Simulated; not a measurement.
Consider the formal exchange of groups at a B–C bond: `BCCO` + `N[SiH](F)[SiH2]O` → `B[SiH2][SiH](N)F` + `OCCO`.

Calculated with an electronic-structure code (gas phase, PBE0-D4/def2-TZVP geometries, no zero-point term in ΔE). CCSD(T)/CBS is the MP2 limit (def2-TZVPP, def2-QZVPP) plus CCSD(T) − MP2 in def2-TZVPP, frozen cores. This one scheme is used for every species. One conformer a species, not always the lowest.

| species | CCSD(T)/CBS(def2) energy (Eh) |
| --- | --- |
| `BCCO` | -180.25388 |
| `N[SiH](F)[SiH2]O` | -811.57784 |
| `B[SiH2][SiH](N)F` | -761.71962 |
| `OCCO` | -230.04718 |

Q: Work out ΔE.

A: ΔE = (-761.71962) + (-230.04718) − (-180.25388) − (-811.57784) = 0.06492 Eh = +170.4 kJ/mol.

Largest T1 diagnostic among the species: 0.014.

From PBE to PBE0 (25 % exact exchange), in def2-TZVPP and without D4, ΔE moves by +7.5 kJ/mol.

Wall-clock times of runs on species here: PBE0-D4/def2-TZVP vibrational analysis (3 runs), 74 s to 4.3 min each. They ran on 2 to 4 threads of Intel Xeon 6975P-C or Intel Xeon Platinum 8488C (where recorded). Some shared hosts; development build.
